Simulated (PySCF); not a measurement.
Electron correlation in Rn²⁺ (radon, charge +2)

[Xe] 4f14 5d10 6s2 6p4, high-spin 3P determinant. Computed with PySCF 2.14 in cc-pVDZ-PP with ECP60MDF (4s3p2d, 23 functions), with scalar relativity through the core potential. Frozen: 5s2 5p6 5d10; 6 electrons correlated.

MP2 pair energies summed by pair of shells (mhartree):

```
 pair  energy  share (%)
6p-6p  -24.55       50.9
6s-6p  -20.75       43.0
6s-6s   -2.93        6.1
```

Total MP2 correlation energy: -48.22 mhartree.

Same-spin part -12.46 and opposite-spin part -35.77 mhartree; SCS-MP2 scales them by 1/3 and 6/5 to -47.07 mhartree.

```tsv
level	correlation energy (mhartree)
CCSD	-58.25
(T)	-0.42
CCSD(T)	-58.67
```

Diagnostics: T1 = 0.0054, D1 = 0.0134, largest double amplitude 0.050.

**Question.** Is a single reference adequate?

**Answer.** Yes, within this model without spin-orbit coupling: T1 lies below 0.03 and no double amplitude reaches 0.07.

Spin-orbit coupling is strong in this species, so the high-spin LS determinant is a model state.

Cost: one of the runs behind this, made with PySCF, took 0.1 s of wall time on one thread of Arm Neoverse V1. The host was shared with other jobs, which can slow a run. Work shared with other runs, such as the integrals, isn't counted.
